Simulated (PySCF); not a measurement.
Static polarisabilities and like-pair C6 coefficients by linear response at CAM-B3LYP/def2-SVPD (PySCF, frozen core in the response, non-relativistic, gas phase), PBE0-D3(BJ)/def2-SVP geometries, one conformer each; atomic units unless stated. Spin–orbit coupling is left out although an atom past zinc is present.

```tsv
species	electrons	α
`Sc1ccccc1`	58	90.3
`CC1=CC[P@](P)(=[Se])C1`	104	141.4
`CCc1ccc(Cl)cc1`	74	108.1
`C[Si](F)(F)N=C=O`	62	55.5
`B1(CCCC1)C`	46	71.5
`FC(F)c1ccco1`	60	60.9
```

Task: Estimate each like-pair C6, largest first.

Result: 
```tsv
species	C6	ω̄ = 4·C6/(3α²) (eV)
`CC1=CC[P@](P)(=[Se])C1`	6760	12.3
`CCc1ccc(Cl)cc1`	4445	13.8
`Sc1ccccc1`	2878	12.8
`B1(CCCC1)C`	2198	15.6
`FC(F)c1ccco1`	1642	16.1
`C[Si](F)(F)N=C=O`	1392	16.4
```

The order is that of α. London's effective excitation energy ω̄ runs from 12.3 to 16.4 eV here.

Cost: 6 timed runs behind this (TDDFT CAM-B3LYP/def2-SVPD; inputs of 10 to 18 atoms) took 33 s to 7.7 min of wall time each (median 72 s), on one thread of Arm Neoverse N1 (where recorded). Some hosts were shared with other jobs, which can slow a run.
